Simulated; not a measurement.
In2+, 47 electrons, occupied as [Kr] 4d10 5s1. All-electron calculation, Dirac Kohn-Sham, LDA (Slater exchange, Perdew-Wang correlation), spin-unpolarised, spherical densities, finite nucleus; Fermi nuclear charge, rms radius 4.6156 fm. Program: a radial shooting solver on a logarithmic mesh with Libxc functionals.

Radial electron density D(r) = 4 pi r^2 rho(r):

r (bohr)  D(r) (e/bohr)
0.002811          8.423
0.003247          10.56
0.00375           13.16
0.00433           16.27
0.005041          20.16
0.005822          24.44
0.006724          29.28
0.007765          34.62
0.008968          40.31
0.01036           46.11
0.01196           51.70
0.01381           56.68
0.01595           60.59
0.01842           63.04
0.02128           63.75
0.02457           62.73
0.02838           60.37
0.03278           57.53
0.03785           55.36
0.04371           55.14
0.05048           57.75
0.0583            63.20
0.06733           70.32
0.07776           76.83
0.08981           80.10
0.1046            78.09
0.1207            71.36
0.1394            62.74
0.161             56.35
0.186             55.23
0.2148            59.16
0.2481            64.18
0.2865            64.91
0.3309            58.16
0.3821            45.34
0.4413            31.60
0.5096            22.22
0.5886            19.19
0.6797            20.38
0.785             21.90
0.9066            21.05
1.047             17.60
1.209             12.96
1.396             8.613
1.613             5.324
1.863             3.147
2.168             1.750
2.504            0.9657
2.892            0.4982
3.34             0.2304
3.857           0.09116
4.455           0.02951
5.144          0.007481
5.941          0.001421
6.861         0.0001930

D(r) has 4 maxima, at r = 0.0209, 0.0920, 0.271, 0.811 bohr, and minima at 0.0413, 0.177, 0.593 bohr, inside which lie 2.04, 11.16, 28.99 electrons.

Time and hardware: the calculation behind this needed 0.13 s of wall time on one thread (processor not recorded).
